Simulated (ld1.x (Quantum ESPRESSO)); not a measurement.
# Plane-wave convergence, RRKJ potential for bromine

```json
{"Element": "bromine (Br)", "Generator": "ld1.x (Quantum ESPRESSO) 7.5", "Type": "norm-conserving RRKJ (Kleinman–Bylander form)", "Functional": "PBE", "Relativity": "fully relativistic", "Frozen core": "[Ar] 3d10", "Valence charge": "7", "Reference configuration": "4s2 4p5", "Partial waves": "4s (bound): rc 1.50 bohr; 4d channel at -0.15 Ry: rc 1.25 bohr; 4p (bound): rc 1.60 bohr", "Local potential": "the p channel", "Core correction": "none", "rho0": "0.001"}
```

Open shells are filled in proportion to 2j + 1 (rel_dist='average').

The pseudo-atom Hamiltonian at the reference potential is diagonalised in spherical Bessel functions j_l(qr) that vanish at 20 bohr, with q² up to the cutoff. All-electron valence levels (Ry): 4s -1.4794, 4p1/2 -0.6023, 4p3/2 -0.5658.

Problem. How do the lowest levels (Ry) of each channel move with the cutoff, and are there ghosts?

Solution.

| cutoff (Ry) | s #1 | s #2 | s #3 | d3/2 #1 | d5/2 #1 | p1/2 #1 | p3/2 #1 | p3/2 #2 | f #1 | f #2 | Σ f·Δε (mRy) |
| --- | --- | --- | --- | --- | --- | --- | --- | --- | --- | --- | --- |
| 8 | -6.6582 | -0.8620 | -0.0025 | 0.0705 | 0.0704 | -0.5597 | -0.5597 | 0.0315 | 0.1178 | 0.2501 | 1324.7 |
| 12 | -12.3622 | -1.2638 | -0.0203 | 0.0704 | 0.0704 | -0.5623 | -0.5623 | 0.0314 | 0.1178 | 0.2501 | 508.1 |
| 21 | -23.9164 | -1.4600 | -0.0319 | 0.0704 | 0.0704 | -0.5726 | -0.5726 | 0.0311 | 0.1178 | 0.2501 | 64.1 |
| 30 | -27.7950 | -1.4717 | -0.0329 | 0.0704 | 0.0704 | -0.5771 | -0.5771 | 0.0310 | 0.1178 | 0.2501 | 18.1 |
| 40 | -28.3159 | -1.4726 | -0.0329 | 0.0704 | 0.0704 | -0.5773 | -0.5773 | 0.0310 | 0.1178 | 0.2501 | 15.3 |
| 50 | -28.8093 | -1.4757 | -0.0331 | 0.0703 | 0.0703 | -0.5775 | -0.5775 | 0.0310 | 0.1178 | 0.2501 | 8.5 |
| 70 | -30.5447 | -1.4790 | -0.0334 | 0.0699 | 0.0698 | -0.5776 | -0.5776 | 0.0310 | 0.1178 | 0.2501 | 0.9 |
| 90 | -31.0054 | -1.4794 | -0.0334 | -2.4977 | -2.6447 | -0.5776 | -0.5776 | 0.0310 | 0.1178 | 0.2501 | 0.1 |
| 400 | -31.0511 | -1.4794 | -0.0334 | -3.1558 | -3.3085 | -0.5777 | -0.5777 | 0.0310 | 0.1178 | 0.2501 | 0.0 |

Result: ghost states, extra bound levels that the all-electron valence spectrum of the same l lacks: s at -422.5 eV, d5/2 at -45.0 eV, d3/2 at -42.9 eV (a true bound ghost makes a file unfit for plane-wave use); 10 mRy is reached at 50 Ry and 1 mRy at 70 Ry.

Note: ghost states, extra bound levels that the all-electron valence spectrum of the same l lacks: s at -422.5 eV, d5/2 at -45.0 eV, d3/2 at -42.9 eV. A true bound ghost makes a file unfit for plane-wave use. The potential misses its own reference levels by up to 0.3 eV.

The run behind this needed 1.5 s of wall time on one thread (processor not recorded).
